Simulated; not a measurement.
Values are calculated unless marked as measured or tabulated.
Np XXXIV, 60 electrons, occupied as [Kr] 4d10 4f14. Code: a radial shooting solver on a logarithmic mesh with Libxc functionals. Model: Dirac Kohn-Sham, LB94 model potential, spin-unpolarised, spherical densities, finite nucleus; Fermi nuclear charge, rms radius 5.7436 fm.

Normalised radial functions P(r) = r R(r) (large component), r in bohr:

r           4p3/2    4d5/2    5p1/2
0.00117    0.0087   0.0001   0.0375
0.001329   0.0109   0.0001   0.0422
0.001511   0.0138   0.0001   0.0476
0.001717   0.0174   0.0002   0.0538
0.001967   0.0222   0.0002   0.0614
0.002236   0.0279   0.0004   0.0696
0.002541   0.0350   0.0005   0.0790
0.002888   0.0437   0.0007   0.0899
0.003283   0.0546   0.0010   0.1024
0.003731   0.0680   0.0015   0.1168
0.004274   0.0855   0.0022   0.1343
0.004858   0.1058   0.0031   0.1533
0.005521   0.1303   0.0045   0.1749
0.006275   0.1598   0.0063   0.1992
0.007132   0.1949   0.0090   0.2265
0.008106   0.2364   0.0127   0.2567
0.009213   0.2847   0.0178   0.2897
0.01056    0.3439   0.0255   0.3273
0.012      0.4069   0.0355   0.3643
0.01363    0.4762   0.0491   0.4015
0.0155     0.5504   0.0674   0.4370
0.01761    0.6267   0.0920   0.4682
0.02002    0.7011   0.1244   0.4917
0.02293    0.7715   0.1696   0.5036
0.02607    0.8216   0.2245   0.4972
0.02963    0.8465   0.2934   0.4684
0.03367    0.8352   0.3779   0.4119
0.03827    0.7767   0.4787   0.3238
0.04349    0.6609   0.5948   0.2022
0.04983    0.4681   0.7312   0.0387
0.05664    0.2211   0.8643  -0.1395
0.06437   -0.0790   0.9905  -0.3264
0.07316   -0.4094   1.0937  -0.5002
0.08315   -0.7342   1.1536  -0.6333
0.0945    -1.0056   1.1473  -0.6953
0.1083    -1.1755   1.0432  -0.6530
0.1231    -1.1717   0.8358  -0.4949
0.1399    -0.9757   0.5167  -0.2263
0.159     -0.5856   0.0977   0.1218
0.1807    -0.0385  -0.3890   0.4908
0.2053     0.5895  -0.8919   0.8019
0.2334     1.1961  -1.3478   0.9723
0.2674     1.7011  -1.7115   0.9282
0.3039     1.9630  -1.8911   0.6516
0.3454     1.9869  -1.8936   0.1805
0.3925     1.7968  -1.7327  -0.3981
0.4461     1.4602  -1.4507  -0.9626
0.5071     1.0648  -1.1073  -1.3884
0.5809     0.6712  -0.7448  -1.5894
0.6603     0.3820  -0.4573  -1.5191
0.7504     0.1891  -0.2480  -1.2517
0.8529     0.0801  -0.1169  -0.8910
0.9694     0.0285  -0.0470  -0.5446
1.102      0.0083  -0.0158  -0.2826
1.262      0.0018  -0.0040  -0.1156
1.435      0.0003  -0.0009  -0.0406
1.63       0.0000  -0.0001  -0.0114
1.853      0.0000  0.0000  -0.0025

4p3/2: eigenvalue -2010.8 eV, 2 radial nodes at r = 0.0623, 0.182 bohr, <r> = 0.344 bohr, 90 % of the charge inside 0.496 bohr. 4d5/2: eigenvalue -1706.3 eV, 1 radial node at r = 0.163 bohr, <r> = 0.349 bohr, 90 % of the charge inside 0.513 bohr. 5p1/2 (empty): eigenvalue -1140.7 eV, 3 radial nodes at r = 0.0513, 0.152, 0.360 bohr, <r> = 0.600 bohr, 90 % of the charge inside 0.840 bohr.

Time and hardware: the calculation behind this took 0.27 s of wall time on one thread (processor not recorded).
